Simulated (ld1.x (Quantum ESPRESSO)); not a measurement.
**PBE TM dataset for chromium, scalar-relativistic all-electron reference.**

- Element: chromium (Cr)
- Generator: ld1.x (Quantum ESPRESSO) 7.5
- Type: norm-conserving Troullier–Martins (Kleinman–Bylander form)
- Functional: PBE
- Relativity: scalar-relativistic
- Frozen core: [Ar]
- Valence charge: 6
- Reference configuration: 3d5 4s1 4p0
- Partial waves: 4p (bound, empty): rc 4.20 bohr; 3d (bound): rc 1.70 bohr; 4f channel at -0.1 Ry: rc 3.70 bohr; 4s (bound): rc 3.05 bohr
- Local potential: the s channel
- Core correction: Bessel-smoothed model core, default radius (core density twice the valence density)

All-electron outer shells of the reference configuration (PBE, scalar-relativistic, ld1.x):

```tsv
shell	level (eV)	outermost node (bohr)	outermost maximum (bohr)
3s	-73.99	0.36	0.78
3p	-45.44	0.33	0.80
4s	-4.01	1.12	2.74
3d	-2.91	–	0.84
4p	-0.99	1.25	3.94
```

Task: Estimate the cutoffs (Ry, on a coarse ladder) from which the occupation-weighted sum of valence levels, in a spherical-Bessel basis at the reference potential, stays within 10 and 1 mRy of its value at 400 Ry.

Result: 80 Ry and 100 Ry.

Task: Does the potential have ghost states?

Result: No extra level below or beside the all-electron valence levels (p, d, f, s tested).

Task: Which valence shell sets the plane-wave cutoff?

Result: 3d: its level needs 90 Ry to come within 1 mRy, against 10 Ry for 4s.

Task: Tests: 3d5 4s0 4p0; 3d4 4s0 4p0; 3d3 4s0 4p0; 3d4 4s1 4p0; 3d4 4s1 4p1; 3d2 4s0 4p0; 3d5 4s0 4p1. Which has the largest error in its energy relative to the reference configuration, and how large is it?

Result: 3d2 4s0 4p0, with -3734 meV (all-electron minus pseudo) on +102.06 eV.

The run behind this took 2.8 s of wall time on one thread (processor not recorded).
